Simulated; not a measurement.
Calculated with an electronic-structure code (gas phase, PBE0-D4/def2-TZVP geometries, no zero-point term in ΔE). CCSD(T)/CBS adds triple-zeta CCSD(T) − MP2 to the extrapolated MP2 energy (def2 sets, frozen cores). This one scheme is used for every species. Functionals use def2-TZVPP. Elements past krypton have def2 core potentials. For In outer-core shells are correlated without core-valence functions, which leaves a few kJ/mol of doubt a bond. Each species was taken in one conformer, which may not be the lowest.

Consider the ligand exchange at the Si–C bond: `[SiH3][SiH2][CH2][InH2]` + H–F → `F[SiH2][SiH3]` + `[CH3][InH2]`.

| level | ΔE (kJ/mol) |
| --- | --- |
| revPBE-D4 | -93.0 |
| CAM-B3LYP-D4 | -120.8 |
| LC-ωPBE | -112.4 |
| HF/def2-TZVPP | -149.7 |
| MP2/def2-TZVPP | -97.9 |
| MP2/def2-QZVPP | -95.0 |
| SCS-MP2/def2-QZVPP | -107.7 |
| CCSD/CBS(def2) | -102.8 |

Problem. What does CCSD(T)/CBS give? (Estimate.)

Solution. Computed: -95.6 kJ/mol. The listed levels differ from it by 2.6, -25.2, -16.8, -54.1, -2.3, 0.6, -12.1, -7.2 kJ/mol.

Largest T1 diagnostic among the species: 0.014.

At CCSD(T), def2-SVP lies −5.7 kJ/mol from the extrapolated value and def2-TZVPP −6.1 kJ/mol. Leaving LDA and LC-ωPBE aside and taking each functional with its dispersion term where it has one, the values, not all of them listed here, spread over 28.1 kJ/mol, from B2PLYP to revPBE-D4. LDA lies +18.7 kJ/mol from PBE without D4. In def2-TZVPP, CCSD(T) changes the Hartree–Fock value by +48.0 kJ/mol (the triples alone add +7.2 kJ/mol) and MP2 changes it by +51.9 kJ/mol.

CCSD(T)/CBS has its own doubt, a few kJ/mol and more with outer-core shells, so smaller differences from it don't rank the levels.

Wall times of runs on species here (2 to 13 atoms): CCSD(T)/def2-QZVPP single point, 0.75 s on 2 threads; PBE0-D4/def2-TZVPP single point (4 runs), 0.15 to 4.9 s each on 2 to 4 threads; LC-wPBE/def2-TZVPP single point (2 runs), 2.9 to 4 s each on 2 to 4 threads; PBE0-D4/def2-TZVP vibrational analysis (4 runs), 1.2 s to 4.2 min each on 2 to 4 threads. The processor was Arm Neoverse V1 (where recorded). Some hosts were shared, so the times are rough. The program was a development build.
